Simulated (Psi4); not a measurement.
The Psi4 input:
```
memory 2 GB

molecule mol {
0 1
F    -1.255211   -0.590163   -1.107334
C    -0.817884    0.019610   -0.022939
F    -1.315279   -0.587090    1.037016
F    -1.240675    1.268630   -0.036572
Br    1.120223   -0.026859    0.031418
}

set {
  basis def2-svp
  reference rks
  scf_type pk
  puream true
  d_convergence 1e-8
  dft_radial_points 99
  dft_spherical_points 590
}

energy('pbe')
print_variables()
```

Task: What nuclear repulsion energy does PBE/def2-SVP run with Psi4 give?

Result: 367.8863 Eh

Task: Give the number of basis functions at the level PBE/def2-SVP.

Result: 88

Task: Estimate the total energy that PBE/def2-SVP returns for this input.

Result: -2910.512466 Ha

Task: What dipole moment does PBE/def2-SVP give?

Result: 0.11 D
